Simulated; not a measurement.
Geometry optimisation, RKS PBE/def2-SVP.

Input:

```yaml
crystal:
  periodic: [false, false, false]
  atoms:
    - { symbol: C, position_ang: [-0.814, -0.18, 0.4611] }
    - { symbol: S, position_ang: [0.0846, -1.506, -0.2772] }
    - { symbol: Sn, position_ang: [1.453, -0.0275, -1.6057] }
    - { symbol: F, position_ang: [1.19826, -0.41449, -3.55971] }
    - { symbol: H, position_ang: [-0.1852, 0.5265, 1.0048] }
    - { symbol: H, position_ang: [-1.371, 0.4561, -0.3534] }
    - { symbol: H, position_ang: [-1.6012, -0.5472, 1.1407] }
basis:
  gaussian: { orbitals: def2-SVP }
hamiltonian:
  xc: pbe
relax:
  f_tol: 0.015
  max_steps: 40
```

Run as:

```bash
$ dft run input.yaml --threads 1 --pin off --max-ram 2048MiB --backend cpu --events-out ev --progress --plain --runs-dir out
```

Task: Where does it end, and by what steps?

Result: The run converged. After 12 steps the energy has fallen by 0.557 eV; S2 moved furthest, 1.16 Å.

```
step  energy less start (eV)  largest force component (eV/Å)  accepted
   0                  0.0000                           2.172       yes
   1                 -0.2550                           1.203       yes
   2                 -0.3646                           0.429       yes
   3                 -0.4407                           0.407       yes
   4                 -0.4980                           0.404       yes
   5                 -0.5423                           0.151       yes
   6                 -0.5472                           0.068       yes
   7                 -0.5536                           0.071       yes
   8                 -0.5399                           0.327        no
   9                 -0.5560                           0.018       yes
  10                 -0.5564                           0.029       yes
  11                 -0.5564                           0.023       yes
  12                 -0.5566                           0.002       yes
```

```xyz
7
Properties=species:S:1:pos:R:3
C -0.942 -0.100 0.487
S -0.589 -1.006 -1.075
Sn 1.538 0.095 -1.690
F 1.843 -0.929 -3.359
H -0.168 0.657 0.734
H -1.917 0.416 0.393
H -1.000 -0.826 1.321
```

Time of the run: 43 s on 1 thread of Intel(R) Xeon(R) Platinum 8259CL CPU @ 2.50GHz (Skylake/Cascade Lake) (shared host), peak memory 0.16 GiB.
